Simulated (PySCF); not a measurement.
Order these species by their calculated properties.

All species are isolated and taken at one optimised geometry, non-relativistic unless stated; the electronic structure was computed with PySCF and density fitting.

The conformers computed, where there is a choice (atom-mapped SMILES and torsion angles):
- `[CH3:1][CH2:2][CH2:3][B@H-:4]([NH3+:5])[CH:6]([CH3:7])[CH3:8]`: C1–C2–C3–B4 -178°, C2–C3–B4–N5 -65°, C3–B4–C6–C7 54°
- `[F:1][B:2]([F:3])[c:4]1[cH:5][cH:6][cH:7][c:8]([Br:9])[cH:10]1`: F1–B2–C4–C5 180°
- `[BH3-:1][N+:2]([CH3:3])([CH3:4])[CH2:5][CH:6]([CH3:7])[CH3:8]`: B1–N2–C5–C6 -65°, N2–C5–C6–C7 136°
- `[CH2:1]=[CH:2][c:3]1[cH:4][p:5][cH:6][cH:7][p:8]1`: C1–C2–C3–C4 10°
- `[CH3:1][N:2]([CH3:3])[c:4]1[o:5][cH:6][c:7]([SiH3:8])[p:9]1`: C1–N2–C4–O5 18°
- `[CH3:1][CH2:2][CH2:3][BH2-:4][N+:5]([CH3:6])([CH3:7])[CH3:8]`: C1–C2–C3–B4 180°, C2–C3–B4–N5 -178°, C3–B4–N5–C6 62°

Problem. Rank by vertical ionisation energy, highest first (ΔSCF CAM-B3LYP/def2-SVPD at PBE0-D3(BJ)/def2-SVP geometries).
A. `[BH3-][N+](C)(C)CC(C)C`
B. `C=Cc1cpccp1`
C. `FB(F)c1cccc(Br)c1`
D. `C(C[B@@H-](C(C)C)[NH3+])C`

Solution. A (9.90 eV), C (9.33 eV), D (8.97 eV), B (8.46 eV).

Problem. By how much do the two ends of that ranking differ?

Solution. By 1.44 eV, between `[BH3-][N+](C)(C)CC(C)C` and `C=Cc1cpccp1`.

Problem. Rank by lowest singlet excitation, highest first (TDDFT CAM-B3LYP/def2-SVPD at PBE0-D3(BJ)/def2-SVP geometries).
A. `[N+](C)(C)(C)[BH2-]CCC`
B. `CC([B@@H-]([NH3+])CCC)C`
C. `FB(F)c1cccc(Br)c1`
D. `CN(C)c1occ([SiH3])p1`
E. `C[N+]([BH3-])(CC(C)C)C`
F. `C=CC1=PC=CP=C1`

Solution. E (7.61 eV), A (7.25 eV), B (6.25 eV), C (4.86 eV), D (4.70 eV), F (3.95 eV).

Problem. Rank by HOMO energy, lowest first (CAM-B3LYP/def2-SVPD at PBE0-D3(BJ)/def2-SVP geometries).
A. `[BH3-][N+](C)(C)CC(C)C`
B. `CCC[B@H-]([NH3+])C(C)C`
C. `CN(C)C1=PC([SiH3])=CO1`
D. `C=Cc1cpccp1`
E. `FB(F)C1=CC=CC(Br)=C1`

Solution. A (-9.00 eV), E (-8.62 eV), B (-8.41 eV), D (-7.85 eV), C (-6.63 eV).

Problem. Rank by electronic spatial extent ⟨r²⟩ about the centre of nuclear charge, lowest first (CAM-B3LYP/def2-SVPD at PBE0-D3(BJ)/def2-SVP geometries).
A. `CCC[B@H-]([NH3+])C(C)C`
B. `CN(C)c1occ([SiH3])p1`
C. `[BH3-][N+](C)(C)CC(C)C`
D. `FB(F)c1cccc(Br)c1`
E. `C=Cc1cpccp1`

Solution. C (1264 bohr²), E (1358 bohr²), A (1615 bohr²), B (2059 bohr²), D (2564 bohr²).

Problem. Rank by dipole moment, lowest first (CAM-B3LYP/def2-SVPD at PBE0-D3(BJ)/def2-SVP geometries).
A. `CN(C)c1occ([SiH3])p1`
B. `C=Cc1cpccp1`
C. `FB(F)C1=CC=CC(Br)=C1`
D. `C(C)C[B@@H-](C(C)C)[NH3+]`
E. `CCC[BH2-][N+](C)(C)C`
F. `C[N+]([BH3-])(C)CC(C)C`

Solution. B (0.16 D), C (2.07 D), A (3.33 D), D (4.13 D), F (4.66 D), E (5.08 D).

Problem. Rank by static isotropic polarisability, highest first (CAM-B3LYP/def2-SVPD at PBE0-D3(BJ)/def2-SVP geometries).
A. `C=Cc1cpccp1`
B. `FB(F)C1=CC=CC(Br)=C1`
C. `[BH3-][N+](C)(C)CC(C)C`
D. `CN(C)c1occ([SiH3])p1`

Solution. D (128.0 au), A (126.1 au), B (103.2 au), C (99.9 au).

Problem. Give the two extremes of that set as polarisability volumes in Å³.

Solution. `[BH3-][N+](C)(C)CC(C)C`: 14.81 Å³; `CN(C)c1occ([SiH3])p1`: 18.97 Å³.

Time and hardware: 6 timed runs behind this (TDDFT CAM-B3LYP/def2-SVPD; inputs of 14 to 26 atoms) needed 2.6 to 19 min of wall time each (median 6 min), on one thread of various Arm Neoverse and Intel Xeon processors. The hosts were shared, so the times are rough.
